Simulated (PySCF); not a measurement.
Cartesian coordinates in Å; atom numbers follow the order of the lines, from 1:
```xyz
19

C     2.567    0.119    2.037
C     2.198    0.297    0.909
C     1.786    0.546   -0.425
C     2.558    1.517   -1.113
N     3.182    2.304   -1.665
C     0.753   -0.068   -1.026
C    -0.123   -1.076   -0.365
C    -1.499   -0.479   -0.168
C    -2.503   -0.755   -0.983
C    -1.619    0.456    0.995
H     2.882   -0.050    3.023
H     0.500    0.199   -2.044
H    -0.198   -1.958   -1.005
H     0.301   -1.364    0.600
H    -2.396   -1.433   -1.814
H    -3.478   -0.318   -0.850
H    -0.861    1.236    0.936
H    -1.460   -0.085    1.927
H    -2.601    0.920    1.023
```

PySCF 2.14 calculation with NMR shieldings at PBE0/pcSseg-1/GIAO and GFN2-xTB structure; non-relativistic Hamiltonian, no solvent, averaged over atoms made equivalent by symmetry, fast rotation or ring inversion, one computed conformer.

δ = σ(ref) − σ, references computed at the same level: 13C (σref 186.93) and 1H (σref 31.72) against TMS; 15N (σref 267.73) against NH3.

```json
{"atoms": "C7", "nucleus": "13C", "count": "1", "Hirshfeld charge": "-0.06", "δ (ppm)": "45.6"}
{"atoms": "C10", "nucleus": "13C", "count": "1", "Hirshfeld charge": "-0.12", "δ (ppm)": "?"}
{"atoms": "H11", "nucleus": "1H", "count": "1", "Hirshfeld charge": "0.10", "δ (ppm)": "3.02"}
{"atoms": "C6", "nucleus": "13C", "count": "1", "Hirshfeld charge": "0.02", "δ (ppm)": "169.8"}
{"atoms": "C9", "nucleus": "13C", "count": "1", "Hirshfeld charge": "-0.11", "δ (ppm)": "?"}
{"atoms": "C8", "nucleus": "13C", "count": "1", "Hirshfeld charge": "0.02", "δ (ppm)": "150.1"}
{"atoms": "H16", "nucleus": "1H", "count": "1", "Hirshfeld charge": "0.05", "δ (ppm)": "5.30"}
{"atoms": "H12", "nucleus": "1H", "count": "1", "Hirshfeld charge": "0.06", "δ (ppm)": "?"}
{"atoms": "H15", "nucleus": "1H", "count": "1", "Hirshfeld charge": "0.04", "δ (ppm)": "5.23"}
{"atoms": "H17/H18/H19", "nucleus": "1H", "count": "3", "Hirshfeld charge": "0.04", "δ (ppm)": "1.86"}
{"atoms": "C4", "nucleus": "13C", "count": "1", "Hirshfeld charge": "0.08", "δ (ppm)": "120.9"}
{"atoms": "N5", "nucleus": "15N", "count": "1", "Hirshfeld charge": "-0.21", "δ (ppm)": "313.6"}
{"atoms": "C3", "nucleus": "13C", "count": "1", "Hirshfeld charge": "0.01", "δ (ppm)": "102.0"}
{"atoms": "C2", "nucleus": "13C", "count": "1", "Hirshfeld charge": "-0.03", "δ (ppm)": "?"}
{"atoms": "H13/H14", "nucleus": "1H", "count": "2", "Hirshfeld charge": "0.05", "δ (ppm)": "3.31"}
{"atoms": "C1", "nucleus": "13C", "count": "1", "Hirshfeld charge": "-0.08", "δ (ppm)": "?"}
```

Problem. Estimate the values marked ?.

Solution. 
- C9: 121.2 ppm, terminal =CH2 carbon; the olefinic region
- C1: 95.4 ppm, terminal alkyne carbon; the triple bond shields along its axis, which puts it between sp3 and sp2 carbons
- C2: 80.9 ppm, alkyne carbon; sp carbons lie upfield of alkene carbons because the cylindrical π system leaves one tensor component strongly shielded
- C10: 24.7 ppm, allylic methyl carbon; saturated and bonded to C and H only
- H12: 6.93 ppm, hydrogen on an alkene CH; olefinic region

Shifts are as computed. Against solution values, carbons near 30 ppm lie about +3 ppm off and those near 130 ppm about +5 ppm. Of 1211 compounds with measured shifts, 218 miss one by over three times the rms of a fit or turn the order of signals round; such compounds aren't used in these exercises. Experimental scales use liquid or dissolved standards, which lie at an offset from isolated NH3 (liquid NH3: subtract about 20 ppm). Unscaled 15N shifts of sp2 nitrogen come out 20 to 40 ppm too high even then.

The PBE0/pcSseg-1 NMR shielding run behind this (19 atoms in its input) needed 36 s of wall time on one thread (processor not recorded).
